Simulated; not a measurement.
Results of a calculation; reference values are marked as such.
The rubidium ion Rb3+, 34 electrons, occupied as [Ar] 3d10 4s2 4p4. Code: a radial shooting solver on a logarithmic mesh with Libxc functionals. Model: Dirac Kohn-Sham, B86b exchange with PBE correlation, spin-unpolarised, spherical densities, finite nucleus; open shells are shared between the two j in proportion to 2j + 1; Fermi nuclear charge, rms radius 4.2036 fm.

Normalised radial functions P(r) = r R(r) (large component), r in bohr:

```
   r/bohr * 3p3/2 (the largest magnitude, 1.49, reaches the edge; | marks zero)
 0.001778                             *
 0.002334                             *
 0.003064                             *
 0.004054                             *
 0.005321                             *
 0.006984                             *
 0.009167                             |*
  0.01203                             |*
  0.01579                             | *
   0.0209                             |  *
  0.02743                             |    *
    0.036                             |      *
  0.04726                             |         *
  0.06203                             |           *
  0.08142                             |             *
   0.1077                             |             *
   0.1414                             |         *
   0.1856                             | *
   0.2436                   *         |
   0.3198        *                    |
   0.4197  *                          |
   0.5509    *                        |
    0.729            *                |
   0.9568                    *        |
    1.256                          *  |
    1.648                            *|
    2.164                             *
     2.84                             *
    3.758                             *
    4.933                             *
    6.474                             *
```

3p3/2: eigenvalue -257.47 eV, 1 radial node at r = 0.195 bohr, <r> = 0.522 bohr, 90 % of the charge inside 0.793 bohr.

The run behind this took 0.13 s of wall time on one thread (processor not recorded).
